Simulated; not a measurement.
Gd34+, 30 electrons, occupied as [Ar] 3d10 4s2 (the NIST ground configuration). All-electron calculation, Dirac Kohn-Sham, LDA (Slater exchange, VWN5 correlation), spin-unpolarised, spherical densities, finite nucleus; Fermi nuclear charge, rms radius 5.1569 fm. Program: a radial shooting solver on a logarithmic mesh with Libxc functionals.

Radial electron density D(r) = 4 pi r^2 rho(r):

```
   r/bohr * D(r) (the largest magnitude, 111, reaches the edge; | marks zero)
0.0009966 | *
 0.001124 |  *
 0.001267 |  *
 0.001429 |   *
 0.001624 |    *
 0.001831 |    *
 0.002064 |      *
 0.002327 |       *
 0.002624 |        *
 0.002958 |          *
 0.003336 |            *
 0.003761 |              *
  0.00424 |                 *
 0.004781 |                   *
 0.005434 |                      *
 0.006127 |                          *
 0.006908 |                             *
 0.007788 |                                *
 0.008781 |                                   *
 0.009901 |                                     *
  0.01116 |                                        *
  0.01259 |                                         *
  0.01419 |                                          *
    0.016 |                                          *
  0.01804 |                                         *
   0.0205 |                                        *
  0.02312 |                                       *
  0.02607 |                                     *
  0.02939 |                                     *
  0.03314 |                                     *
  0.03736 |                                       *
  0.04212 |                                          *
   0.0475 |                                              *
  0.05355 |                                                  *
  0.06038 |                                                     *
  0.06862 |                                                      *
  0.07737 |                                                    *
  0.08724 |                                                 *
  0.09836 |                                            *
   0.1109 |                                        *
    0.125 |                                      *
    0.141 |                                       *
    0.159 |                                          *
   0.1792 |                                            *
   0.2021 |                                             *
   0.2278 |                                         *
    0.259 |                                 *
    0.292 |                        *
   0.3292 |                *
   0.3712 |          *
   0.4185 |      *
   0.4718 |    *
    0.532 |  *
   0.5998 | *
   0.6763 |*
   0.7625 *
   0.8667 *
   0.9771 *
    1.102 *
    1.242 *
    1.401 *
```

D(r) has 3 maxima, at r = 0.0151, 0.0675, 0.193 bohr, and minima at 0.0299, 0.127 bohr, inside which lie 2.04, 11.19 electrons.

Run time: the calculation behind this took 0.12 s on one thread (processor not recorded).
